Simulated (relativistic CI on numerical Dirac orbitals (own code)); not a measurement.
Computed by Dirac-Coulomb-Breit CI, separate exchange-only KLI orbitals for each configuration, model QED (radiative potential, 1s self-energy scaled to tabulated hydrogen-like ionisation energies), unscaled Slater integrals (own radial code, finite nucleus).

CI space (outside the closed core [Ar] 3d10): 4s²4p⁵, 4s4p⁶, 4s²4p⁴4d, 4s²4p⁴4f, 4s4p⁵4d, 4s4p⁵4f, 4s²4p³4d4f, 4p⁶4d, 4s4p⁴4d², 4p⁶4f, 4s4p⁴4f², 4p⁵4d4f, 4s²4p⁴5s, 4s²4p⁴5p, 4s²4p³4f5s, 4p⁶5s, 4s4p⁴4d5s, 4s²4p⁴5d, 4s4p⁵5s, 4s²4p⁴5f, 4s4p⁵5p, 4s²4p⁴5g, 4p⁵4f5s, 4s4p⁵5d, 4s4p⁵5f, 4s²4p⁴6s, 4s4p⁵5g, 4s²4p³4d², 4s²4p²4d³, 4s²4p²4d²4f, 4s4p³4d³, 4s4p³4d²4f, 4s²4p²4d²5s, 4p⁵4d², 4p⁴4d³, 4p⁴4d²4f, 4p⁴4d²5s, 4p⁵4d5s, 4p⁴4d4f5s, 4p⁴4d5s², 4s²4p³5s², 4s²4p²4d5s², 4s²4p²4f5s², 4s4p³4d5s², 4s4p³4f5s². Double excitations out of closed p, d and f shells are left out; levels of such configurations are missing from the list, as are those of other unlisted configurations, and high levels can miss mixing partners. These lack a partner that the ground configuration has and come out too high: 4s²4p⁴5p, 4s²4p⁴5d, 4s4p⁵5s, 4s²4p⁴5f, 4s4p⁵5p.

At this charge energies of transitions that change n are usually good to better than 1 %, and those within a shell (Δn = 0) to a few per cent.

Outline of the computed level scheme of Fr LIII. Lowest level of each configuration: 4s²4p⁵ ²P°3/2 at 0.000 eV; 4s²4p⁴4d ⁴D3/2 at 196.443 eV; 4s4p⁶ ²S1/2 at 367.581 eV; 4s²4p³4d² ⁴F°3/2 at 402.169 eV.

Some strong electric-dipole decays among the lowest 45 levels: 4s²4p⁴4d ²S1/2 → 4s²4p⁵ ²P°3/2 (7.2e+12 s⁻¹); 4s²4p⁴4d ²D5/2 → 4s²4p⁵ ²P°3/2 (4.9e+12 s⁻¹); 4s²4p⁴4d ²P3/2 → 4s²4p⁵ ²P°3/2 (4.7e+12 s⁻¹); 4s4p⁶ ²S1/2 → 4s²4p⁵ ²P°3/2 (2.0e+12 s⁻¹); 4s²4p⁴4d ²D5/2 → 4s²4p⁵ ²P°3/2 (1.3e+12 s⁻¹); 4s²4p⁴4d ²P3/2 → 4s²4p⁵ ²P°3/2 (9.1e+11 s⁻¹); 4s²4p³4d² ²P°3/2 → 4s²4p⁴4d ⁴D3/2 (4.2e+11 s⁻¹); 4s²4p³4d² ²G°7/2 → 4s²4p⁴4d ⁴D5/2 (4.0e+11 s⁻¹).

LS names give the leading component of a level, which can be under half, so a name can repeat, a term be missing and a line seem to break the LS rules.

Time and hardware: the calculation behind this took 14 s of wall time on one thread of AMD EPYC 9R45 (Zen 5). The host was shared with other jobs, which can slow a run.
